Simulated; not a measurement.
Method: scalar-relativistic Kohn-Sham, LDA (Slater exchange, VWN5 correlation), spin-polarised, spherical densities, finite nucleus; Fermi nuclear charge, rms radius of each element as measured or else 0.836 A^(1/3) + 0.57 fm; computed with a radial shooting solver on a logarithmic mesh with Libxc functionals. Response by self-consistent Sternheimer equations with the Hartree and adiabatic LDA kernel, the relativistic mass of each level held fixed and spin-orbit coupling left out. For heavy and open-shell atoms this level of theory can miss by tens of per cent. Rank Po4+, Bi3+, At5+, Ra8+, Pb2+, Fr7+, Rn6+, Hg, Tl+ (NIST ground configurations) by static dipole polarisability, largest first.

Answer. Hg 33.76, Tl+ 19.33, Pb2+ 12.95, Bi3+ 9.387, Po4+ 7.148, At5+ 5.630, Rn6+ 4.545, Fr7+ 3.741, Ra8+ 3.126 bohr^3.

Time and hardware: 9 timed runs behind this took 1.9 to 2.1 s of wall time each (median 1.9 s), on one thread (processor not recorded).
